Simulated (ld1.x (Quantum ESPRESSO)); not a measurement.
# Scattering properties, TM potential for Th (Z = 90)

| Property | Result |
| --- | --- |
| Element | Th |
| Generator | ld1.x (Quantum ESPRESSO) 7.5 |
| Type | norm-conserving Troullier–Martins (Kleinman–Bylander form) |
| Functional | PBE |
| Relativity | fully relativistic |
| Frozen core | [Xe] 4f14 5d10 6s2 |
| Valence charge | 10 |
| Reference configuration | 5f0 6p6 6d2 7s1 7p1 |
| Partial waves | 6p (bound): rc 2.65 bohr; 6d (bound): rc 4.10 bohr; 5f (bound, empty): rc 1.95 bohr; 7s (bound): rc 2.65 bohr |
| Local potential | the s channel |
| Core correction | none |

Open shells are filled in proportion to 2j + 1 (rel_dist='average').

Occupied shells without a wave of their own: 7p. They enter only through the test configuration that unscreens the potential.

The phase is arctan(r·u′/u) with u = r·R(r), unwrapped; energies in Ry, scanned from -4 to 5 Ry. A pole is an energy at which the radial function vanishes at the test radius. The pseudo phase is shifted by a multiple of π to meet the all-electron one at the reference energy, and phase errors are pseudo minus all-electron; the curves can meet again beyond the range given. Levels narrower than the energy grid can be missing from the lists of poles. n/a: not evaluated, since a narrow level or a reset projector energy made the automatic matching unsafe.

```tsv
channel	radius (bohr)	reference energy (Ry)	poles, all-electron	poles, pseudo	unbroken range about the reference energy with phases within 0.05 rad	phase error 1 Ry above the reference energy (rad)
s	4.46	-0.38	0.14, 3.28	0.01, 0.48, 4.06	below 0.0	-3.044
p1/2	4.46	-2.24	0.68, 3.98	1.02	n/a	n/a
p3/2	4.46	-1.66	-1.64, 1.01, 4.51	-1.64, 1.25	below -0.3	+0.009
d3/2	4.46	-0.32	-0.16, 2.19	-0.16, 2.38	below 0.6	+0.072
d5/2	4.46	-0.28	-0.10, 2.28	-0.10, 2.45	below 0.7	+0.052
f5/2	4.46	-0.39	-0.37, 1.51, 4.32	-0.37, 1.99	below 0.2	+0.529
f7/2	4.46	-0.34	-0.32, 1.54, 4.36	-0.32, 2.01	below 0.2	+0.568
```

A Bessel basis up to 400 Ry misses an occupied level by 0.02 Ry, so cutoffs and ghosts were not judged. The potential misses its own reference levels by up to 0.4 eV.

Phases in the f7/2 channel:

```json
{"E (Ry)": "-4.00", "all-electron": "1.461", "pseudo": "1.461"}
{"E (Ry)": "-3.76", "all-electron": "1.458", "pseudo": "1.458"}
{"E (Ry)": "-3.52", "all-electron": "1.454", "pseudo": "1.454"}
{"E (Ry)": "-3.28", "all-electron": "1.450", "pseudo": "1.450"}
{"E (Ry)": "-3.04", "all-electron": "1.445", "pseudo": "1.446"}
{"E (Ry)": "-2.80", "all-electron": "1.440", "pseudo": "1.440"}
{"E (Ry)": "-2.56", "all-electron": "1.435", "pseudo": "1.435"}
{"E (Ry)": "-2.32", "all-electron": "1.429", "pseudo": "1.429"}
{"E (Ry)": "-2.08", "all-electron": "1.421", "pseudo": "1.421"}
{"E (Ry)": "-1.84", "all-electron": "1.412", "pseudo": "1.413"}
{"E (Ry)": "-1.60", "all-electron": "1.402", "pseudo": "1.402"}
{"E (Ry)": "-1.36", "all-electron": "1.389", "pseudo": "1.389"}
{"E (Ry)": "-1.12", "all-electron": "1.373", "pseudo": "1.373"}
{"E (Ry)": "-0.88", "all-electron": "1.350", "pseudo": "1.351"}
{"E (Ry)": "-0.64", "all-electron": "1.313", "pseudo": "1.315"}
{"E (Ry)": "-0.40", "all-electron": "1.132", "pseudo": "1.138"}
{"E (Ry)": "-0.16", "all-electron": "-1.841", "pseudo": "-1.834"}
{"E (Ry)": "0.08", "all-electron": "-1.958", "pseudo": "-1.937"}
{"E (Ry)": "0.32", "all-electron": "-2.177", "pseudo": "-2.104"}
{"E (Ry)": "0.56", "all-electron": "-2.930", "pseudo": "-2.554"}
{"E (Ry)": "0.80", "all-electron": "-4.125", "pseudo": "-3.684"}
{"E (Ry)": "1.04", "all-electron": "-4.490", "pseudo": "-4.304"}
{"E (Ry)": "1.28", "all-electron": "-4.628", "pseudo": "-4.511"}
{"E (Ry)": "1.52", "all-electron": "-4.707", "pseudo": "-4.609"}
{"E (Ry)": "1.76", "all-electron": "-4.769", "pseudo": "-4.668"}
{"E (Ry)": "2.00", "all-electron": "-4.832", "pseudo": "-4.711"}
{"E (Ry)": "2.24", "all-electron": "-4.919", "pseudo": "-4.747"}
{"E (Ry)": "2.48", "all-electron": "-5.097", "pseudo": "-4.779"}
{"E (Ry)": "2.72", "all-electron": "-5.814", "pseudo": "-4.814"}
{"E (Ry)": "2.96", "all-electron": "-7.258", "pseudo": "-4.857"}
{"E (Ry)": "3.20", "all-electron": "-7.594", "pseudo": "-4.916"}
{"E (Ry)": "3.44", "all-electron": "-7.707", "pseudo": "-5.015"}
{"E (Ry)": "3.68", "all-electron": "-7.766", "pseudo": "-5.238"}
{"E (Ry)": "3.92", "all-electron": "-7.804", "pseudo": "-5.993"}
{"E (Ry)": "4.16", "all-electron": "-7.833", "pseudo": "-7.142"}
{"E (Ry)": "4.40", "all-electron": "-7.858", "pseudo": "-7.502"}
{"E (Ry)": "4.64", "all-electron": "-7.881", "pseudo": "-7.634"}
{"E (Ry)": "4.88", "all-electron": "-7.905", "pseudo": "-7.702"}
```

Time and hardware: the calculation behind this needed 3.8 s of wall time on one thread (processor not recorded).
